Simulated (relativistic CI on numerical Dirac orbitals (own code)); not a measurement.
**Ra XXXIX: computed level list**

Calculated at this level of theory: Dirac-Coulomb-Breit CI, KLI orbitals optimised for each configuration, model QED (radiative potential, 1s self-energy scaled to tabulated hydrogen-like ionisation energies), unscaled Slater integrals (own radial code, finite nucleus).

Configurations in the expansion (outside the closed core [Ar] 3d10): 4s²4p⁶4d¹⁰4f⁴, 4s²4p⁶4d⁹4f⁵, 4s²4p⁶4d¹⁰4f³5s, 4s²4p⁵4d¹⁰4f⁵, 4s²4p⁶4d¹⁰4f³5p, 4s²4p⁶4d¹⁰4f²5s², 4s²4p⁶4d¹⁰4f²5s5p, 4s4p⁶4d¹⁰4f⁵, 4s²4p⁶4d¹⁰4f³5d, 4s²4p⁶4d⁹4f⁴5s, 4s²4p⁶4d¹⁰4f²5p², 4s²4p⁶4d¹⁰4f²5s5d, 4s²4p⁶4d⁹4f³5s², 4s²4p⁶4d¹⁰4f³5f, 4s²4p⁶4d¹⁰4f²5p5d, 4s²4p⁶4d¹⁰4f³5g, 4s²4p⁶4d¹⁰4f³6s, 4p⁶4d¹⁰4f⁶, 4s²4p⁶4d¹⁰4f³6p, 4s²4p⁶4d¹⁰4f³6d. Levels of other configurations are missing.

The lowest level is 4s²4p⁶4d¹⁰4f⁴ ⁵I4, with 56 % of that term; Hund's rules for 4s²4p⁶4d¹⁰4f⁴ give ⁵I with J = 4, in agreement.

| No. | Configuration | Term | J | E (cm⁻¹) | % | Landé g | Lifetime (s) |
| --- | --- | --- | --- | --- | --- | --- | --- |
| 1 | 4s²4p⁶4d¹⁰4f⁴ | ⁵I | 4 | 0 | 56 | 0.714 |  |
| 2 | 4s²4p⁶4d¹⁰4f⁴ | ³F | 2 | 47009 | 33 | 0.879 | 1.87e+01 |
| 3 | 4s²4p⁶4d¹⁰4f⁴ | ⁵I | 5 | 60289 | 79 | 0.925 | 1.04e-04 |
| 4 | 4s²4p⁶4d¹⁰4f⁴ | ⁵I | 6 | 91543 | 54 | 0.998 | 8.39e-04 |
| 5 | 4s²4p⁶4d¹⁰4f⁴ | ⁵I | 4 | 91751 | 26 | 0.977 | 9.69e-05 |
| 6 | 4s²4p⁶4d¹⁰4f⁴ | ⁵F | 1 | 97450 | 67 | 0.204 | 3.00e-04 |
| 7 | 4s²4p⁶4d¹⁰4f⁴ | ³K | 7 | 103788 | 38 | 1.018 | 2.21e-02 |
| 8 | 4s²4p⁶4d¹⁰4f⁴ | ³G | 3 | 109433 | 38 | 1.008 | 2.55e-04 |
| 9 | 4s²4p⁶4d¹⁰4f⁴ | ³K | 8 | 111555 | 28 | 1.031 | 1.69e-01 |
| 10 | 4s²4p⁶4d¹⁰4f⁴ | ⁵G | 2 | 112720 | 45 | 0.724 | 2.52e-04 |
| 11 | 4s²4p⁶4d¹⁰4f⁴ | ⁵G | 3 | 117729 | 45 | 1.026 | 9.55e-05 |
| 12 | 4s²4p⁶4d¹⁰4f⁴ | ⁵S | 2 | 122514 | 32 | 1.428 | 5.05e-04 |
| 13 | 4s²4p⁶4d¹⁰4f⁴ | ³P | 0 | 132194 | 52 |  | 1.54e-01 |
| 14 | 4s²4p⁶4d¹⁰4f⁴ | ³G | 5 | 138538 | 28 | 1.102 | 2.99e-04 |
| 15 | 4s²4p⁶4d¹⁰4f⁴ | ³K | 6 | 150758 | 49 | 0.958 | 4.67e-05 |
| 16 | 4s²4p⁶4d¹⁰4f⁴ | ⁵F | 4 | 158225 | 43 | 1.196 | 2.11e-04 |
| 17 | 4s²4p⁶4d¹⁰4f⁴ | ⁵I | 7 | 164223 | 52 | 1.037 | 8.37e-05 |
| 18 | 4s²4p⁶4d¹⁰4f⁴ | ³M | 8 | 174629 | 40 | 1.070 | 1.09e-04 |
| 19 | 4s²4p⁶4d¹⁰4f⁴ | ⁵G | 4 | 183893 | 51 | 1.016 | 4.56e-05 |
| 20 | 4s²4p⁶4d¹⁰4f⁴ | ⁵D | 1 | 183966 | 72 | 1.489 | 1.78e-04 |
| 21 | 4s²4p⁶4d¹⁰4f⁴ | ³F | 4 | 187005 | 27 | 1.112 | 1.15e-04 |
| 22 | 4s²4p⁶4d¹⁰4f⁴ | ⁵F | 2 | 188486 | 43 | 1.107 | 5.61e-05 |
| 23 | 4s²4p⁶4d¹⁰4f⁴ | ³G | 3 | 190910 | 45 | 0.933 | 5.68e-05 |
| 24 | 4s²4p⁶4d¹⁰4f⁴ | ⁵G | 5 | 191288 | 28 | 1.091 | 6.82e-05 |
| 25 | 4s²4p⁶4d¹⁰4f⁴ | ⁵F | 5 | 194722 | 43 | 1.164 | 1.53e-04 |
| 26 | 4s²4p⁶4d¹⁰4f⁴ | ³F | 2 | 195061 | 29 | 1.198 | 7.48e-05 |
| 27 | 4s²4p⁶4d¹⁰4f⁴ | ³H | 6 | 198684 | 35 | 1.136 | 4.43e-04 |
| 28 | 4s²4p⁶4d¹⁰4f⁴ | ³P | 1 | 199015 | 63 | 1.028 | 7.45e-05 |
| 29 | 4s²4p⁶4d¹⁰4f⁴ | ⁵D | 3 | 202859 | 31 | 1.237 | 2.09e-04 |
| 30 | 4s²4p⁶4d¹⁰4f⁴ | ³M | 9 | 205584 | 69 | 1.037 | 1.16e-04 |
| 31 | 4s²4p⁶4d¹⁰4f⁴ | ³L | 8 | 206214 | 65 | 1.008 | 2.00e-04 |
| 32 | 4s²4p⁶4d¹⁰4f⁴ | ³F | 4 | 212505 | 49 | 1.171 | 9.26e-05 |
| 33 | 4s²4p⁶4d¹⁰4f⁴ | ³P | 0 | 213068 | 92 |  | 2.34e-04 |
| 34 | 4s²4p⁶4d¹⁰4f⁴ | ³H | 5 | 213544 | 48 | 1.073 | 1.08e-04 |
| 35 | 4s²4p⁶4d¹⁰4f⁴ | ⁵D | 2 | 216248 | 32 | 1.034 | 5.84e-05 |
| 36 | 4s²4p⁶4d¹⁰4f⁴ | ³I | 6 | 218667 | 59 | 1.047 | 1.48e-04 |
| 37 | 4s²4p⁶4d¹⁰4f⁴ | ³F | 2 | 220995 | 29 | 1.028 | 7.52e-05 |
| 38 | 4s²4p⁶4d¹⁰4f⁴ | ³I | 7 | 228052 | 50 | 1.060 | 1.34e-04 |
| 39 | 4s²4p⁶4d¹⁰4f⁴ | ³H | 6 | 236447 | 47 | 1.065 | 1.13e-04 |
| 40 | 4s²4p⁶4d¹⁰4f⁴ | ³F | 3 | 236995 | 35 | 1.146 | 1.82e-04 |
| 41 | 4s²4p⁶4d¹⁰4f⁴ | ³M | 10 | 240022 | 63 | 1.057 | 2.34e-03 |
| 42 | 4s²4p⁶4d¹⁰4f⁴ | ³K | 7 | 244897 | 59 | 1.026 | 3.25e-05 |
| 43 | 4s²4p⁶4d¹⁰4f⁴ | ³H | 4 | 246729 | 30 | 1.055 | 6.67e-05 |
| 44 | 4s²4p⁶4d¹⁰4f⁴ | ³K | 6 | 251241 | 42 | 1.071 | 1.24e-04 |
| 45 | 4s²4p⁶4d¹⁰4f⁴ | ³H | 4 | 251811 | 47 | 1.005 | 8.86e-05 |
| 46 | 4s²4p⁶4d¹⁰4f⁴ | ⁵I | 8 | 254114 | 38 | 1.074 | 4.46e-05 |
| 47 | 4s²4p⁶4d¹⁰4f⁴ | ³H | 5 | 259677 | 58 | 1.074 | 1.51e-04 |
| 48 | 4s²4p⁶4d¹⁰4f⁴ | ³G | 4 | 260565 | 50 | 1.076 | 6.23e-05 |
| 49 | 4s²4p⁶4d¹⁰4f⁴ | ³F | 3 | 261300 | 43 | 1.013 | 1.09e-04 |
| 50 | 4s²4p⁶4d¹⁰4f⁴ | ³I | 5 | 264126 | 42 | 1.018 | 8.67e-05 |
| 51 | 4s²4p⁶4d¹⁰4f⁴ | ³F | 2 | 273966 | 44 | 1.010 | 6.13e-05 |
| 52 | 4s²4p⁶4d¹⁰4f⁴ | ³G | 3 | 275805 | 34 | 1.085 | 8.01e-05 |
| 53 | 4s²4p⁶4d¹⁰4f⁴ | ¹L | 8 | 281595 | 52 | 1.054 | 3.19e-04 |
| 54 | 4s²4p⁶4d¹⁰4f⁴ | ⁵D | 0 | 283431 | 48 |  | 3.06e-05 |
| 55 | 4s²4p⁶4d¹⁰4f⁴ | ³L | 9 | 286216 | 69 | 1.075 | 7.81e-05 |
| 56 | 4s²4p⁶4d¹⁰4f⁴ | ³D | 1 | 286848 | 54 | 0.770 | 3.45e-05 |
| 57 | 4s²4p⁶4d¹⁰4f⁴ | ³K | 7 | 287690 | 66 | 1.051 | 1.76e-04 |
| 58 | 4s²4p⁶4d¹⁰4f⁴ | ³F | 3 | 288969 | 50 | 1.149 | 4.79e-05 |
| 59 | 4s²4p⁶4d¹⁰4f⁴ | ³F | 2 | 290037 | 36 | 1.176 | 4.85e-05 |
| 60 | 4s²4p⁶4d¹⁰4f⁴ | ³G | 4 | 290677 | 54 | 1.017 | 4.31e-05 |
| 61 | 4s²4p⁶4d¹⁰4f⁴ | ³H | 6 | 291171 | 51 | 1.088 | 7.69e-05 |
| 62 | 4s²4p⁶4d¹⁰4f⁴ | ³H | 5 | 296621 | 45 | 1.056 | 4.78e-05 |
| 63 | 4s²4p⁶4d¹⁰4f⁴ | ³G | 5 | 299633 | 30 | 1.080 | 5.06e-05 |
| 64 | 4s²4p⁶4d¹⁰4f⁴ | ¹G | 4 | 300867 | 32 | 1.044 | 7.05e-05 |
| 65 | 4s²4p⁶4d¹⁰4f⁴ | ³H | 6 | 306671 | 34 | 1.057 | 1.06e-04 |
| 66 | 4s²4p⁶4d¹⁰4f⁴ | ³F | 3 | 308164 | 49 | 1.127 | 6.09e-05 |
| 67 | 4s²4p⁶4d¹⁰4f⁴ | ¹K | 7 | 313555 | 49 | 1.052 | 6.45e-05 |
| 68 | 4s²4p⁶4d¹⁰4f⁴ | ¹D | 2 | 315741 | 31 | 1.076 | 7.07e-05 |
| 69 | 4s²4p⁶4d¹⁰4f⁴ | ¹N | 10 | 322125 | 63 | 1.032 | 7.26e-05 |
| 70 | 4s²4p⁶4d¹⁰4f⁴ | ³P | 1 | 322254 | 60 | 1.267 | 4.47e-05 |

Energies count from the lowest computed level; lifetimes are radiative, by E1, M1, E2, M2 decay to levels of this space only.

The mean weight of the leading LS term, summed over parents, in these 70 levels is 47 %, and that of the leading jj configuration (from the same eigenvectors) 78 %, so jj coupling describes them better and the LS labels are nominal.

At this charge energies of transitions that change n are usually good to better than 1 %, and those within a shell (Δn = 0) to a few per cent. Terms inside the open d or f shell come out 10 to 20 % too wide with unscaled integrals.

LS names give the leading component of a level, which can be under half, so a name can repeat, a term be missing and a line seem to break the LS rules.

The calculation behind this needed 13 s of wall time on one thread (processor not recorded).
